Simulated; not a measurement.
Reactions of GeH7NOSi (`N[SiH2][O][GeH3]`).

Computed with an electronic-structure code on PBE0-D4/def2-TZVP structures; ΔE is electronic, products minus reactants. CBS: MP2 limit from def2 TZ/QZ plus the TZ coupled-cluster correction, frozen cores. This one scheme is used for every species, atoms too. No spin–orbit coupling; open shells (•) take unrestricted orbitals. Spin–orbit coupling would lower the free atoms: a little for O, Si; clearly for Ge. Bonds to Ge are less sure, by a few kJ/mol each and by 10 to 20 or more in all where they break to atoms, as the def2 sets lack core-valence functions. Scalar relativity is left out up to krypton. Each species was taken in one conformer, which may not be the lowest.

**Question.** Order these by ΔE at CCSD(T)/CBS, lowest first. (Estimate.)
A. `N[SiH2][O][GeH3]` + `BO` → `BO[SiH2]N` + `[OH][GeH3]`
B. `N[SiH2][O][GeH3]` + H–F → `F[SiH2][O][GeH3]` + NH₃
C. `N[SiH2][O][GeH3]` + H₂ → `[SiH3][O][GeH3]` + NH₃
D. `N[SiH2][O][GeH3]` + `BCBCl` → `N[SiH2]CBCl` + `B[O][GeH3]`
E. `N[SiH2][O][GeH3]` → `[OH][GeH2][NH][SiH3]`
F. `N[SiH2][O][GeH3]` + CH₃OH → `CO[SiH2][O][GeH3]` + NH₃
G. `N[SiH2][O][GeH3]` → Ge• + 7 H• + N• + O• + Si•

**Answer.** B (-91.2 kJ/mol), F (-47.4 kJ/mol), D (-22.7 kJ/mol), A (+19.1 kJ/mol), C (+46.4 kJ/mol), E (+91.4 kJ/mol), G (+3585.9 kJ/mol).

Largest T1 diagnostic: 0.014, for `BO`.

Wall-clock times of runs on species here (2 to 13 atoms): PBE0-D4/def2-TZVP relaxation (15 runs), 0.15 to 43 s each on 2 to 4 threads, plus one NVIDIA H100 GPU for one of the runs; PBE0-D4/def2-TZVP vibrational analysis (11 runs), 0.15 s to 2 min each on 2 to 4 threads. They ran on various AMD EPYC, Arm Neoverse and Intel Xeon processors (where recorded). Some hosts and some GPUs were shared, and the program was a development build.
